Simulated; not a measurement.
Reactions of BH₈NOSi₂, SMILES `OB([SiH3])N[SiH3]`.

Calculated with an electronic-structure code (gas phase, PBE0-D4/def2-TZVP geometries, no zero-point term in ΔE). CCSD(T)/CBS adds triple-zeta CCSD(T) − MP2 to the extrapolated MP2 energy (def2 sets, frozen cores). This one scheme is used for every species. Functionals use def2-TZVPP. def2 core potentials past Kr. For As, I outer-core shells are correlated without core-valence functions, which leaves a few kJ/mol of doubt a bond. Scalar relativity is left out up to krypton. Each species was taken in one conformer, which may not be the lowest.

```
                                                                        reaction  PBE-D4 (eV)  MP2/CBS(def2) (eV)  CCSD/CBS(def2) (eV)  CCSD(T)/CBS(def2) (eV)
`OB([SiH3])N[SiH3]` + `[OH][Al]([F])[F]` → `[F][Al]([F])[O][SiH3]` + `OBN[SiH3]`        -1.06               -1.41                -1.40                   -1.34
     `OB([SiH3])N[SiH3]` + `O=C[SiH](O)Cl` → `O=C[SiH](Cl)O[SiH3]` + `OBN[SiH3]`        -1.02               -1.38                -1.36                   -1.31
    `OB([SiH3])N[SiH3]` + `C1[SiH2][AsH]1` → `[SiH3][As]1C[SiH2]1` + `OBN[SiH3]`        -0.59               -0.79                -0.66                   -0.67
                     `OB([SiH3])N[SiH3]` + `COCF` → `OB([SiH3])OCF` + `CN[SiH3]`         0.00               -0.04                -0.05                   -0.04
         `OB([SiH3])N[SiH3]` + `Cl[SiH2]CI` → `OB([SiH3])CI` + `[SiH3]N[SiH2]Cl`         0.32                0.28                 0.30                    0.30
         `OB([SiH3])N[SiH3]` + `OCCO[SiH3]` → `OB([SiH3])O[SiH3]` + `OCCN[SiH3]`        -0.26               -0.30                -0.29                   -0.29
            `OB([SiH3])N[SiH3]` + `[AlH2][SH]` → `[AlH2][S][SiH3]` + `OBN[SiH3]`        -0.74               -0.98                -0.88                   -0.87
           `OB([SiH3])N[SiH3]` + `BN[SiH2]F` → `BN([SiH3])[SiH2]F` + `OBN[SiH3]`        -0.43               -0.73                -0.67                   -0.65
         `OB([SiH3])N[SiH3]` + `C=CCC(F)Cl` → `OB([SiH3])C(F)Cl` + `C=CCN[SiH3]`         1.69                1.87                 1.81                    1.81
               `OB([SiH3])N[SiH3]` + `C=CCC=O` → `O=CB(O)[SiH3]` + `C=CCN[SiH3]`         1.79                1.89                 1.83                    1.82
```

Largest T1 diagnostic: 0.016, for `O=CB(O)[SiH3]`.

Wall-clock times of runs on species here (5 to 14 atoms): PBE-D4/def2-TZVPP single point (26 runs), 0.8 to 4.9 s each on 2 to 4 threads; PBE0-D4/def2-TZVPP single point (26 runs), 0.8 to 5.5 s each on 2 to 4 threads; PBE0-D4/def2-TZVP relaxation (26 runs), 9 s to 1.9 min each on 2 to 4 threads; CCSD(T)/def2-TZVPP single point (26 runs), 3.8 s to 6.4 min each on 2 to 4 threads, plus one NVIDIA H100 GPU for one of the runs; PBE0-D4/def2-TZVP vibrational analysis (17 runs), 28 s to 4.2 min each on 2 to 4 threads. They ran on various AMD EPYC, Arm Neoverse and Intel Xeon processors (where recorded). Some hosts and some GPUs were shared with other jobs. The program was a development build.
